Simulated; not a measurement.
Reaction (redistribution): `CB[Se]C` + `NCOC=[Se]` → `CBOC=[Se]` + `C[Se]CN`

Calculated with an electronic-structure code (gas phase, PBE0-D4/def2-TZVP geometries, no zero-point term in ΔE). CBS: MP2 limit from def2 TZ/QZ plus the TZ coupled-cluster correction, frozen cores. DFT in def2-TZVPP. B3LYP here is the variant with VWN-RPA as its local correlation; programs differ in this. For Se outer-core shells are correlated without core-valence functions, which leaves a few kJ/mol of doubt a bond. Scalar relativity is left out up to krypton. One conformer a species, not always the lowest.

`CB[Se]C`:

Cartesian coordinates in Å:
```
C 1.497 1.496 -0.524
B 0.486 0.316 -0.398
Se -0.590 0.123 1.162
C -1.621 -1.481 0.754
H 2.506 1.099 -0.685
H 1.268 2.081 -1.422
H 1.529 2.176 0.329
H 0.349 -0.501 -1.262
H -1.326 -1.845 -0.227
H -1.416 -2.234 1.512
H -2.680 -1.231 0.760
```

`NCOC=[Se]`:

```xyz
10

N     1.212    0.661    1.191
C     0.402   -0.228    0.473
O    -0.406    0.486   -0.524
C    -1.220   -0.197   -1.282
Se   -1.522   -1.944   -1.299
H     0.688    1.331    1.736
H     1.894    1.136    0.618
H     0.995   -0.963   -0.073
H    -0.298   -0.753    1.124
H    -1.745    0.471   -1.965
```

`CBOC=[Se]`:

Cartesian coordinates in Å:
```
C 1.176 0.532 -0.445
B -0.300 0.342 -0.877
O -1.199 -0.497 -0.244
C -1.206 -0.980 0.988
Se -0.744 -0.142 2.462
H 1.285 1.542 -0.030
H 1.538 -0.169 0.307
H 1.827 0.501 -1.325
H -0.765 0.863 -1.848
H -1.611 -1.991 1.012
```

`C[Se]CN`:

Z-matrix (Å, degrees):
```
C
Se 1 1.941
H 1 1.090 2 110.8
H 1 1.089 2 107.1 3 -118.4
H 1 1.090 2 110.4 3 122.8
C 2 1.984 1 96.8 3 -62.3
N 6 1.427 2 117.9 1 65.6
H 6 1.091 2 103.5 1 -172.3
H 6 1.090 2 106.7 1 -58.5
H 7 1.011 6 111.9 2 -66.5
H 7 1.012 6 111.5 2 54.5
```

(1) Is it downhill or uphill in electronic energy at CCSD(T)/CBS, and by how much? (An estimate is asked.)

(2) What do these levels give: B3LYP-D4, ωB97X-V, r2SCAN, HF/def2-TZVPP, SCS-MP2/def2-QZVPP, CCSD/CBS(def2)? (An estimate is asked.)

Largest T1 diagnostic among the species: 0.017.

Answers

(1) Computed: Downhill: ΔE = -20.9 kJ/mol.

(2) Computed: B3LYP-D4 -24.1, ωB97X-V -16.6, r2SCAN -13.4, HF/def2-TZVPP -21.6, SCS-MP2/def2-QZVPP -23.5, CCSD/CBS(def2) -22.3 kJ/mol.

The D4 term adds −3.8 kJ/mol with B3LYP and −2.1 kJ/mol with PBE0; it sums over pairs of atoms, weighted by their polarisabilities, and B3LYP, whose exchange is more repulsive, gets the larger term.

Wall-clock times of runs on species here (10 to 11 atoms): PBE0-D4/def2-TZVPP single point (4 runs), 1.1 to 3.2 s each; B3LYP-D4/def2-TZVPP single point (4 runs), 1.8 to 5.5 s each; wB97X-V/def2-TZVPP single point (4 runs), 2.7 to 8 s each; PBE0-D4/def2-TZVP relaxation (4 runs), 12 to 50 s each; CCSD(T)/def2-TZVPP single point (4 runs), 51 s to 3.7 min each; PBE0-D4/def2-TZVP vibrational analysis, 2 min. They ran on 4 threads of various AMD EPYC, Arm Neoverse and Intel Xeon processors. The hosts were shared, so the times are rough. The program was a development build.
